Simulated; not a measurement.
Consider the hydrogenolysis of a C–Si bond: `O=C=C=C[SiH3]` + H₂ → `C=C=C=O` + SiH₄.

Gas-phase electronic energies from the program, PBE0-D4/def2-TZVP geometries. CCSD(T)/CBS is the MP2 limit (def2-TZVPP, def2-QZVPP) plus CCSD(T) − MP2 in def2-TZVPP, frozen cores. This one scheme is used for every species. DFT in def2-TZVPP. B3LYP here is the variant with VWN-RPA as its local correlation; programs differ in this. HSE06 is defined as in plane-wave codes.

| level | ΔE (kcal/mol) | difference from CCSD(T)/CBS |
| --- | --- | --- |
| LDA (SPW92) | -4.3 | 0.5 |
| PBE-D4 | -4.0 | 0.8 |
| revPBE-D4 | -3.2 | 1.6 |
| BLYP-D4 | -4.3 | 0.5 |
| r2SCAN-D4 | -4.3 | 0.5 |
| B97M-V | -6.1 | -1.3 |
| B3LYP-D4 | -5.4 | -0.6 |
| r2SCANh-D4 | -4.7 | 0.1 |
| r2SCAN0-D4 | -5.3 | -0.5 |
| HSE06-D4 | -5.1 | -0.3 |
| BHLYP-D4 | -6.6 | -1.8 |
| CAM-B3LYP-D4 | -6.5 | -1.7 |
| ωB97M-V | -5.5 | -0.7 |
| B2PLYP | -6.3 | -1.5 |
| PBE-QIDH | -5.6 | -0.8 |
| PBE | -5.4 | -0.6 |
| BLYP | -7.0 | -2.2 |
| r2SCAN | -4.7 | 0.1 |
| PBE0 | -6.3 | -1.5 |
| B3LYP | -7.5 | -2.7 |
| r2SCANh | -5.1 | -0.3 |
| r2SCAN0 | -5.7 | -0.9 |
| HSE06 | -6.3 | -1.5 |
| BHLYP | -8.5 | -3.7 |
| CAM-B3LYP | -7.7 | -2.9 |
| LC-ωPBE | -6.8 | -2.0 |
| RPA@PBE/def2-TZVPP | -6.4 | -1.6 |
| HF/def2-SVP | -12.5 | -7.7 |
| MP2/def2-SVP | -6.6 | -1.8 |
| CCSD/def2-SVP | -9.1 | -4.3 |
| CCSD(T)/def2-SVP | -8.3 | -3.5 |
| HF/def2-TZVPP | -11.1 | -6.3 |
| MP2/def2-TZVPP | -4.0 | 0.8 |
| CCSD/def2-TZVPP | -6.8 | -2.0 |
| CCSD(T)/def2-TZVPP | -5.7 | -0.9 |
| HF/def2-QZVPP | -11.0 | -6.2 |
| MP2/def2-QZVPP | -3.5 | 1.3 |
| SCS-MP2/def2-QZVPP | -5.0 | -0.2 |
| HF/CBS(def2) | -11.0 | -6.2 |
| MP2/CBS(def2) | -3.2 | 1.6 |
| CCSD(T)/CBS | -4.8 | 0 |

Largest T1 diagnostic among the species: 0.018.

Leaving LDA and LC-ωPBE aside and taking each functional with its dispersion term where it has one, the values spread over 3.5 kcal/mol, from BHLYP-D4 to revPBE-D4. LDA lies +1.1 kcal/mol from PBE without D4. At CCSD(T), def2-SVP lies −3.5 kcal/mol from the extrapolated value and def2-TZVPP −0.9 kcal/mol. From PBE to PBE0 (25 % exact exchange), in def2-TZVPP and without D4, ΔE moves by −1.0 kcal/mol.

CCSD(T)/CBS has its own doubt, a few kJ/mol and more with outer-core shells, so smaller differences from it don't rank the levels.

Wall-clock times of runs on species here (2 to 9 atoms): BLYP-D4/def2-TZVPP single point (4 runs), 0.1 to 2.7 s each; BHLYP-D4/def2-TZVPP single point (4 runs), 0.1 to 3.6 s each; B3LYP-D4/def2-TZVPP single point (4 runs), 0.1 to 5 s each; LC-wPBE/def2-TZVPP single point (2 runs), 1.4 to 3.2 s each; CCSD(T)/def2-QZVPP single point (2 runs), 0.15 to 12 s each; PBE0-D4/def2-TZVP vibrational analysis (4 runs), 0.15 s to 2.6 min each. They ran on 2 threads of AMD EPYC 7R32 or Arm Neoverse V2 (where recorded). Some hosts were shared with other jobs. The program was a development build.
